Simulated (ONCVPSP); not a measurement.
## Building the ONCV potential for Th (Z = 90) (PBE, scalar-relativistic).

| Item | Value |
| --- | --- |
| Element | Th |
| Generator | ONCVPSP 4.0.1 |
| Type | optimised norm-conserving Vanderbilt (ONCV) |
| Functional | PBE |
| Relativity | scalar-relativistic |
| Frozen core | [Xe] 4f14 |
| Valence charge | 22 |
| Reference configuration | 5d10 6s2 6p6 6d2 7s1.5 7p0.5 |
| Partial waves | 6s+7s: rc 2.15 bohr, ncon 3, nbas 8, qcut 5.1 1/bohr, 3 projectors, debl 2.5 Ha; 6p+7p: rc 3.25 bohr, ncon 4, nbas 8, qcut 5.4 1/bohr, 2 projectors; 5d+6d: rc 1.30 bohr, ncon 4, nbas 9, qcut 10.5 1/bohr, 2 projectors; f scattering state at 0.02 Ha: rc 2.85 bohr, ncon 4, nbas 7, qcut 3.7 1/bohr, 2 projectors, debl 2.7 Ha |
| Local potential | polynomial inside 1.25 bohr (lpopt 5, dvloc0 0 Ha) |
| Core correction | Teter function, fcfact 4.5, rcfact 1.5 |

In the f channel the program set the typed energies aside and used -0.164, 2.536 Ha.

All-electron outer shells of the reference configuration (PBE, scalar-relativistic, ld1.x):

```tsv
shell	level (eV)	outermost node (bohr)	outermost maximum (bohr)
5p	-191.25	0.42	0.73
5d	-91.58	0.44	0.83
6s	-46.57	0.81	1.42
6p	-24.00	0.93	1.67
7s	-4.83	1.82	3.49
6d	-3.62	1.12	2.40
7p	-1.57	2.27	4.83
```

**Question.** Estimate the cutoffs (Ha) at which the residual kinetic energy of the hardest occupied pseudo-wave falls to 1 and 0.1 mHa per electron.

**Answer.** 40 Ha and 46 Ha.

**Question.** Does the potential have ghost states?

**Answer.** Ghosts flagged at negative energy: s at -125.0 eV, p at -41.3 eV, f at -141.6 eV (a further GHOST(-) flag falls on a real empty level of the atom); no localised positive-energy state flagged. A true bound ghost makes a file unfit for plane-wave use.

**Question.** Which valence shell sets the plane-wave cutoff?

**Answer.** 5d: 40 Ha for 1 mHa per electron, against 35 Ha for 6d.

**Question.** Tests: 5d10 6s2 6p6 6d2 7s2 7p0; 5d10 6s2 6p6 6d2 7s1 7p0; 5d10 6s2 6p6 6d2 7s0 7p0; 5d10 6s2 6p6 6d2 7s0 7p1. Which has the largest error in its energy relative to the reference configuration, and how large is it?

**Answer.** 5d10 6s2 6p6 6d2 7s0 7p0, with -6.0 meV (all-electron minus pseudo) on +17.46 eV.

Timing: the ONCVPSP run behind this needed 6.8 s of wall time on one thread (processor not recorded).
